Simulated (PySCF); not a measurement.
CrCp(SiH3)(CO)3, C8H8CrO3Si (singlet state).
SMILES: `[O+]#[C-]->[Cr+]1234([SiH3])(<-[C-]#[O+])(<-[C-]#[O+])<-[cH]5[cH]->1[cH]->2[cH-]->3[cH]->45`

Theory: PySCF, TDDFT PBE0/def2-SVPD, vertical, gas phase, core orbitals frozen in the response. Isolated species at its PBE0-D3(BJ)/def2-SVP geometry, gas phase.

**Question.** List the vertical singlet excitations with oscillator strengths and describe the spectrum.

**Answer.** 

```tsv
state	E (eV)	E (kJ/mol)	λ (nm)	f	main configurations (H = HOMO, L = LUMO)
S1	3.75	362	330.2	0.0021	H→L+1 (74%)
S2	3.91	377	317.4	0.0027	H-1→L+1 (35%), H→L+2 (29%), H→L+4 (14%)
S3	4.07	393	304.6	0.0001	H-1→L+1 (51%), H→L (18%), H→L+2 (12%)
S4	4.22	407	294.0	0.0005	H-1→L (54%), H-1→L+2 (26%)
S5	4.33	418	286.2	0.0023	H→L+2 (46%), H→L (27%), H→L+4 (14%)
S6	4.64	448	267.0	0.0002	H-1→L+3 (56%), H→L (14%), H-1→L+6 (9%)
S7	4.66	449	266.2	0.0015	H-1→L+2 (40%), H-1→L (35%)
S8	4.77	460	260.1	0.0063	H→L+3 (62%), H-1→L+4 (14%)
S9	5.02	485	246.9	0.0055	H→L+4 (35%), H-2→L (22%), H→L (12%)
S10	5.08	490	244.0	0.013	H-1→L+4 (35%), H→L+7 (15%), H-2→L+1 (8%)
S11	5.14	496	241.4	0.0021	H-2→L+2 (29%), H-1→L+8 (19%), H-1→L+7 (12%)
S12	5.22	503	237.6	0.013	H-2→L+1 (52%), H→L+8 (12%), H→L+5 (11%)
S13	5.25	506	236.3	0.0008	H-2→L (29%), H-2→L+2 (23%), H-1→L+8 (13%)
S14	5.43	524	228.2	0.0078	H-1→L+6 (37%), H-1→L+8 (22%), H-1→L+7 (9%)
S15	5.51	532	224.8	0.0057	H→L+6 (32%), H→L+8 (18%), H→L+7 (12%)
```

Triplets (Tamm–Dancoff): T1 3.30 eV, H→L+1 (76%), H→L+7 (8%); T2 3.43 eV, H-1→L+1 (36%), H→L+2 (20%), H→L (18%); T3 3.55 eV, H-1→L+1 (44%), H→L+2 (19%), H→L (14%); T4 3.64 eV, H-1→L+2 (28%), H-1→L+4 (20%), H→L+3 (14%).

The lowest singlet comes at 330 nm (362 kJ/mol) in the ultraviolet; it is very weak; its leading configuration is HOMO→LUMO+1 (74%). The largest oscillator strength of a single state is 0.013. Löwdin shares by element: HOMO chromium 59%, oxygen 12% or more, carbon 6% or more (atoms not listed hold the other 23%); LUMO carbon 41% or more, oxygen 30% or more (atoms not listed hold the other 29%). Orbital energies (eV): HOMO-3 -8.46, HOMO-2 -7.79, HOMO-1 -7.06, HOMO -6.99, LUMO -1.03, LUMO+1 -0.96, LUMO+2 -0.65. The listed states span 1.76 eV, and the widest gap between neighbours is 0.31 eV (S5 to S6). Of the 15 states listed, 2 reach f = 0.01 and 3 stay under 0.0005. Singlets were solved by full linear response, triplets in the Tamm–Dancoff approximation.

Cost: the TDDFT PBE0/def2-SVPD run behind this (21 atoms in its input) took 2.2 min (wall time) on 2 threads of Intel Xeon Platinum 8124M, with a peak memory of 2.5 GiB. The host was shared, so the time is rough.
